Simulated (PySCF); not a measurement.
Substituent effects on chemical shifts

Parent skeleton `[F:1][SiH2:2][SiH2:3][O:4][SiH3:5]`; one hydrogen on atom 5 is replaced by X. Hydrogens on one atom are averaged.

Computed data (PySCF): shielding tensors at PBE0/pcSseg-1 (GIAO), GFN2-xTB structure. No solvent model, non-relativistic Hamiltonian, rapidly exchanging positions averaged, a single conformation.

References, each an isolated molecule treated in the same way: 19F (σref 170.95) against CFCl3; 29Si (σref 349.16), 1H (σref 31.72) against TMS; H2O for 17O (σref 336.08).

Parent (X = H): F1 -266.1, Si2 -1.8, Si3 -37.0, O4 -16.7, Si5 -39.8, H(Si2) 5.66, H(Si3) 5.60, H(Si5) 5.02 ppm. Effects are Δδ = δ(X) − δ(H), positive for deshielding.

(1) Order these by the shift of O4, most shielded first.
A. X = ethynyl
B. X = CHO
C. X = CH2F
D. X = CH3
E. X = F

(2) Order these by the shift of Si3, most shielded first.
A. X = CF3
B. X = F
C. X = CH2F
D. X = CH2SiH3

Results:

(1) B (+7.1 ppm), C (+11.4 ppm), D (+16.8 ppm), A (+20.0 ppm), E (+55.1 ppm).

(2) D (-1.9 ppm), B (+1.5 ppm), C (+4.1 ppm), A (+8.6 ppm).

Unscaled 19F shifts against computed CFCl3 carry errors that often reach 10 to 50 ppm. Experimental scales use liquid or dissolved standards, which lie at an offset from isolated H2O (liquid H2O: subtract about 36 ppm).

Cost: 10 timed runs behind this (PBE0/pcSseg-1 NMR shielding; inputs of 12 to 18 atoms) needed 20 to 87 s of wall time each (median 29 s), on one thread of Arm Neoverse N1 or Arm Neoverse V1. The hosts were shared with other jobs, which can slow a run.
